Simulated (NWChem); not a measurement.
```
                           SMILES  formula       geometry optimised at
-  ------------------------------  -------  --------------------------
A                            C=NC    C2H5N         PBE-D3(BJ)/def2-SVP
B  [Cl][Sb]([Cl])([Cl])([Cl])[Cl]    SbCl5         PBE-D3(BJ)/def2-SVP
C                    C=C([SiH3])I  C2H5ISi               PBE0/def2-SVP
D                 C(#C)S(=O)(C)=O  C3H4O2S  B3LYP/6-31G* (spherical d)
```

### Question
Rank by static isotropic polarisability, lowest first, as NWChem gives it at PBE0/def2-SVPD; def2 core potentials past Kr.

### Answer
A (35.9 bohr³), D (62.0 bohr³), C (89.3 bohr³), B (116.9 bohr³)
